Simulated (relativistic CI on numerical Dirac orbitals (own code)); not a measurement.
One change at a time: U LXXXII

Base calculation: Dirac-Coulomb-Breit CI, orbitals from a KLI potential per configuration, a model potential for QED, unscaled Slater integrals.

Configuration list (outside the closed core [Ne]): 3s, 3p, 3d, 4s, 4p, 4d, 4f, 5s, 5p, 5d, 5f, 5g, 6s, 6p, 6d, 7s, 7p. Levels of other configurations are missing.

Variants: (1) valence Slater integrals scaled by 0.9; (2) QED terms removed; (3) one mean potential for all configurations. Shifts of the energy above 3s ²S1/2, in eV, for the lowest level and the first level of each name with at least 55 % of one term (blank where a level changes its place among those of its configuration and J or its character, or is not in the variant):

```
    Level     Base  Δ(1)    Δ(2)   Δ(3)
 3s ²S1/2     0.00  0.00    0.00   0.00
3p ²P°1/2   228.84  0.00  +10.40  +0.25
3p ²P°3/2  1306.84  0.00  +10.03  +0.25
 3d ²D3/2  1551.20  0.00  +12.57  -0.07
 3d ²D5/2  1781.20  0.00  +12.05  -0.08
 4s ²S1/2  5593.28  0.00   +7.35  -0.55
4p ²P°1/2  5686.84  0.00  +11.57  -0.42
4p ²P°3/2  6128.23  0.00  +11.38  -0.43
 4d ²D3/2  6220.73  0.00  +12.40  -0.58
 4d ²D5/2  6320.08  0.00  +12.18  -0.58
4f ²F°5/2  6366.04  0.00  +12.42  -0.84
4f ²F°7/2  6410.01  0.00  +12.31  -0.83
 5s ²S1/2  8065.61  0.00   +9.87  -0.68
5p ²P°1/2  8112.19  0.00  +11.96  -0.59
```

At this charge energies of transitions that change n are usually good to better than 1 %, and those within a shell (Δn = 0) to a few per cent.

Ionisation energy from one configuration of each of the two ions, the ground ones as tabulated or assumed: base 12164.5 eV; QED terms removed 12176.9 eV. The NIST ASD value (theoretical) is 12160 ± 160 eV.

Time and hardware: 4 timed runs behind this took 0.35 to 0.96 s of wall time each, on one thread (processor not recorded).
